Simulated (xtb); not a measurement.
xtb input (GFN2-xTB):

```bash
xtb mol.xyz --gfn 2 --ohess tight --chrg 0 --uhf 0
```
mol.xyz:
```
14

C      2.30861393    -0.23035184     0.77498339
C      0.83109319    -0.56189222     0.90579518
C     -0.03321272     0.09325039    -0.16928760
F      0.46381008    -0.33325301    -1.43013891
F      0.20702432     1.51191693    -0.07815396
Si    -1.88756290    -0.19026160    -0.03692231
H      2.72219109    -0.62850640    -0.17153626
H      2.89273169    -0.77579293     1.56651141
H      2.52442002     0.82808677     0.86778544
H      0.42554011    -0.19397876     1.85902799
H      0.65783908    -1.63488136     0.86023223
H     -2.58711224     0.51821559    -1.17701857
H     -2.12998577    -1.64814039    -0.17318884
H     -2.42824401     0.29435752     1.27546387
```

Output:

```
           -------------------------------------------------
          |                Calculation Setup                |
           -------------------------------------------------

           -------------------------------------------------
          |                 G F N 2 - x T B                 |
           -------------------------------------------------

        Reference                      10.1021/acs.jctc.8b01176
      * Hamiltonian:
        H0-scaling (s, p, d)           1.850000    2.230000    2.230000
        zeta-weighting                 0.500000
      * Dispersion:
        s8                             2.700000
        a1                             0.520000
        a2                             5.000000
        s9                             5.000000
      * Repulsion:
        kExp                           1.500000    1.000000
        rExp                           1.000000
      * Coulomb:
        alpha                          2.000000
        third order                    shell-resolved
        anisotropic                    true
        a3                             3.000000
        a5                             4.000000
        cn-shift                       1.200000
        cn-exp                         4.000000
        max-rad                        5.000000

          ...................................................
          :                      SETUP                      :
          :.................................................:
          :  # basis functions                  38          :
          :  # atomic orbitals                  37          :
          :  # shells                           21          :
          :  # electrons                        38          :
          :  max. iterations                   250          :
          :  Hamiltonian                  GFN2-xTB          :
          :  restarted?                      false          :
          :  GBSA solvation                  false          :
          :  PC potential                    false          :
          :  electronic temp.          300.0000000     K    :
          :  accuracy                    1.0000000          :
          :  -> integral cutoff          0.2500000E+02      :
          :  -> integral neglect         0.1000000E-07      :
          :  -> SCF convergence          0.1000000E-05 Eh   :
          :  -> wf. convergence          0.1000000E-03 e    :
          :  Broyden damping             0.4000000          :
          :  net charge                          0          :
          :  unpaired electrons                  0          :
          ...................................................

 iter      E             dE          RMSdq      gap      omega  full diag
   1    -21.7396108 -0.217396E+02  0.529E+00    6.11       0.0  T
   2    -21.8371591 -0.975484E-01  0.353E+00    5.37       1.0  T
   3    -21.8394696 -0.231049E-02  0.189E+00    5.55       1.0  T
   4    -21.8395873 -0.117728E-03  0.953E-01    5.78       1.0  T
   5    -21.8406852 -0.109790E-02  0.285E-01    5.66       1.0  T
   6    -21.8407015 -0.162299E-04  0.117E-01    5.61       1.0  T
[...]
   6 C    6 C           2     1.5239654     1.5256857     1.5222452
   6 C    9 F           2     1.3767774     1.3768856     1.3766692
   1 H   14 Si          3     1.4595766     1.4609160     1.4569688

           -------------------------------------------------
          |               Frequency Printout                |
           -------------------------------------------------
 projected vibrational frequencies (cm⁻¹)
eigval :       -0.00    -0.00    -0.00     0.00     0.00     0.00
eigval :       76.10    88.61   156.40   195.82   215.91   268.61
eigval :      359.58   381.50   456.02   547.35   557.87   685.07
eigval :      745.35   753.50   772.11   803.91   932.49   987.95
eigval :     1011.11  1112.72  1117.08  1139.96  1249.02  1324.17
eigval :     1413.16  1460.89  1494.31  1497.79  2298.24  2305.07
eigval :     2337.12  2985.19  2992.90  3040.18  3044.21  3047.38
 reduced masses (amu)
   1: 21.24   2: 18.27   3: 18.03   4: 12.45   5: 16.05   6: 16.59   7:  5.49   8:  5.17
Molecule has the following symmetry elements: (sigma)
It seems to be the Cs point group
   9: 14.42  10: 10.13  11: 10.09  12: 12.89  13: 11.13  14: 20.97  15: 14.95  16:  6.00
  17:  5.53  18: 13.28  19:  2.17  20:  2.10  21:  3.70  22:  4.85  23: 10.32  24:  9.70
  25:  8.77  26:  9.28  27:  6.34  28: 10.42  29:  2.88  30:  5.09  31:  3.04  32:  1.93
  33:  1.49  34:  1.60  35:  1.44  36:  2.16  37:  1.95  38:  1.97  39:  1.48  40:  1.83
  41:  1.96  42:  1.38
 IR intensities (km·mol⁻¹)
   1:  0.58   2:  0.51   3:  0.88   4:  0.09   5:  1.47   6:  0.78   7:  0.01   8:  0.24
   9:  2.06  10:  0.03  11:  0.01  12:  6.45  13:  0.10  14: 23.97  15: 19.87  16: 39.99
  17: 78.62  18:  5.05  19:185.43  20:137.04  21:348.70  22:  3.82  23:129.98  24:  5.75
  25: 51.66  26: 11.03  27: 21.08  28: 36.55  29:  1.93  30:  2.76  31:  1.91  32:  0.18
  33:  3.22  34:  6.30  35:111.83  36:376.96  37:275.01  38: 28.34  39: 22.84  40: 38.36
  41: 25.38  42: 15.37
 Raman intensities (Ä⁴*amu⁻¹)
   1:  0.00   2:  0.00   3:  0.00   4:  0.00   5:  0.00   6:  0.00   7:  0.00   8:  0.00
   9:  0.00  10:  0.00  11:  0.00  12:  0.00  13:  0.00  14:  0.00  15:  0.00  16:  0.00
  17:  0.00  18:  0.00  19:  0.00  20:  0.00  21:  0.00  22:  0.00  23:  0.00  24:  0.00
  25:  0.00  26:  0.00  27:  0.00  28:  0.00  29:  0.00  30:  0.00  31:  0.00  32:  0.00
  33:  0.00  34:  0.00  35:  0.00  36:  0.00  37:  0.00  38:  0.00  39:  0.00  40:  0.00
  41:  0.00  42:  0.00
 output can be read by thermo (or use thermo option).
 writing <g98.out> molden fake output.
 recommended (thermochemical) frequency scaling factor: 1.0
           -------------------------------------------------
          |             Thermodynamic Functions             |
           -------------------------------------------------

cs  symmetry found (for desy threshold:  0.10E+00) used in thermo

          ...................................................
          :                      SETUP                      :
          :.................................................:
          :  # frequencies                          36      :
          :  # imaginary freq.                       0      :
          :  linear?                             false      :
          :  only rotor calc.                    false      :
          :  symmetry                               cs      :
          :  rotational number                       1      :
          :  scaling factor                  1.0000000      :
          :  rotor cutoff                   50.0000000 cm⁻¹ :
          :  imag. cutoff                  -20.0000000 cm⁻¹ :
          :.................................................:

    mode    ω/cm⁻¹     T·S(HO)/kcal·mol⁻¹    T·S(FR)/kcal·mol⁻¹   T·S(vib)
   ------------------------------------------------------------------------
       1     76.10    -1.18936 ( 84.29%)    -0.93185 ( 15.71%)    -1.14890
       2     88.61    -1.10029 ( 90.80%)    -0.88677 (  9.20%)    -1.08064
       3    156.40    -0.77307 ( 98.97%)    -0.71858 (  1.03%)    -0.77251
       4    195.82    -0.64759 ( 99.58%)    -0.65202 (  0.42%)    -0.64761
       5    215.91    -0.59426 ( 99.71%)    -0.62310 (  0.29%)    -0.59434
       6    268.61    -0.47857 ( 99.88%)    -0.55842 (  0.12%)    -0.47867
   ------------------------------------------------------------------------

   temp. (K)  partition function   enthalpy   heat capacity  entropy
                                   cal/mol     cal/K/mol   cal/K/mol   J/K/mol
 298.15  VIB   139.                 3612.587     23.968     21.714
         ROT  0.232E+06              888.752      2.981     27.532
         INT  0.321E+08             4501.339     26.949     49.246
         TR   0.112E+28             1481.254      4.968     39.989
         TOT                        5982.5931    31.9167    89.2346   373.3577

       T/K    H(0)-H(T)+PV         H(T)/Eh          T*S/Eh         G(T)/Eh
   ------------------------------------------------------------------------
    298.15    0.953387E-02    0.109442E+00    0.423983E-01    0.670438E-01
   ------------------------------------------------------------------------

         :::::::::::::::::::::::::::::::::::::::::::::::::::::
Note: The following floating-point exceptions are signalling: IEEE_UNDERFLOW_FLAG IEEE_DENORMAL
normal termination of xtb
         ::                  THERMODYNAMIC                  ::
         :::::::::::::::::::::::::::::::::::::::::::::::::::::
         :: total free energy         -21.633037510379 Eh   ::
         ::.................................................::
         :: total energy              -21.700081359238 Eh   ::
         :: zero point energy           0.099908236458 Eh   ::
         :: G(RRHO) w/o ZPVE           -0.032864387599 Eh   ::
         :: G(RRHO) contrib.            0.067043848859 Eh   ::
         :::::::::::::::::::::::::::::::::::::::::::::::::::::

optimized geometry written to: xtbopt.xyz

           -------------------------------------------------
          | TOTAL ENERGY              -21.700081359238 Eh   |
          | TOTAL ENTHALPY            -21.590639253778 Eh   |
          | TOTAL FREE ENERGY         -21.633037510379 Eh   |
          | GRADIENT NORM               0.000193081836 Eh/α |
          | HOMO-LUMO GAP               5.287712879496 eV   |
           -------------------------------------------------

------------------------------------------------------------------------
------------------------------------------------------------------------
 total:
 SCF:
 ANC optimizer:
 analytical hessian:
```
